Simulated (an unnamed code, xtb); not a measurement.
## C3H7CdF: which of two structures lies lower

We compare a, a singlet given by its coordinates, with b, `C[CH](C)[Cd][F]`, a singlet. Both are isolated molecules in the gas phase, relaxed with PBE0-D4/def2-SVP; the shapes shown needn't be the lowest conformers.

a (Å):

```xyz
12

C    -0.9378   -0.8991    0.4040
C     0.5146   -0.5402    0.6748
C     1.2677   -0.0267   -0.5471
Cd    0.3807    1.6453   -1.4601
F    -0.4364    3.1912   -2.3024
H    -1.5201   -0.0130    0.0923
H    -1.0225   -1.6446   -0.4034
H    -1.4311   -1.3160    1.2953
H     0.5618    0.2041    1.4882
H     2.3035    0.2490   -0.2938
H     1.3294   -0.8065   -1.3249
H     1.0350   -1.4349    1.0651
```

Close contacts (Å): C1–C2 1.52, C2–C3 1.52, C3–Cd4 2.10, Cd4–F5 1.94, C1–H6 1.11, C1–H7 1.10, C1–H8 1.10, C2–H9 1.10, C2–H12 1.11, C3–H10 1.10, C3–H11 1.10.

b (Å):

| atom | x (Å) | y (Å) | z (Å) |
| --- | --- | --- | --- |
| C | -1.2158 | -0.5263 | 0.4916 |
| C | 0.0564 | 0.2923 | 0.3027 |
| C | 1.2883 | -0.5905 | 0.1373 |
| Cd | -0.1335 | 1.6707 | -1.2904 |
| F | -0.3078 | 2.9348 | -2.7539 |
| H | -2.1011 | 0.1028 | 0.6731 |
| H | -1.4348 | -1.1607 | -0.3828 |
| H | -1.1140 | -1.2047 | 1.3593 |
| H | 0.1984 | 0.9326 | 1.1902 |
| H | 2.2197 | -0.0081 | 0.0619 |
| H | 1.2242 | -1.2289 | -0.7590 |
| H | 1.3970 | -1.2692 | 1.0041 |

Q: Which of the two would you expect CCSD(T)/def2-SVP + ΔMP2/def2-TZVPP electronic energies to favour?

A: Structure a; the calculation gives E(b) − E(a) = +9.9 kJ/mol.

Level by level:

```json
{"level": "PBE0-D4/def2-SVP", "geometry": "PBE0-D4/def2-SVP", "E(b) − E(a) (kJ/mol)": "+10.9", "departure from the last row (kJ/mol)": "+1.1", "job, with rough time for the two": "optimisation, 83 s"}
{"level": "HF/def2-SVP", "geometry": "PBE0-D4/def2-SVP", "E(b) − E(a) (kJ/mol)": "+13.7", "departure from the last row (kJ/mol)": "+3.9", "job, with rough time for the two": "part of the CCSD(T) run"}
{"level": "MP2/def2-SVP", "geometry": "PBE0-D4/def2-SVP", "E(b) − E(a) (kJ/mol)": "+9.1", "departure from the last row (kJ/mol)": "−0.8", "job, with rough time for the two": "part of the CCSD(T) run"}
{"level": "CCSD(T)/def2-SVP", "geometry": "PBE0-D4/def2-SVP", "E(b) − E(a) (kJ/mol)": "+9.4", "departure from the last row (kJ/mol)": "−0.4", "job, with rough time for the two": "single point"}
{"level": "CCSD(T)/def2-SVP + ΔMP2/def2-TZVPP", "geometry": "PBE0-D4/def2-SVP", "E(b) − E(a) (kJ/mol)": "+9.9", "departure from the last row (kJ/mol)": "", "job, with rough time for the two": "single point, 1.7 min"}
```

None of the levels shown reverses the order. The largest departure from CCSD(T)/def2-SVP + ΔMP2/def2-TZVPP is that of HF/def2-SVP, 3.9 kJ/mol. Levels run at GFN2-xTB geometries aren't shown. The last row adds to CCSD(T) the change of the MP2 difference between the two basis sets, here +0.4 kJ/mol.

With thermal terms from frequencies at re-optimised GFN2-xTB minima (ideal gas, soft modes damped towards free rotors, one conformer each, 298.15 K, 1 atm): the zero-point term adds −0.1 kJ/mol; ΔH is +10.2 and ΔG +10.1 kJ/mol.

The correlated steps freeze 4 core orbitals. Atoms past krypton carry core potentials in the def2 sets and no spin–orbit term is included. Programs: unnamed code, xtb 6.7.1; the last row on 2 threads of Arm Neoverse V2 on a shared host.
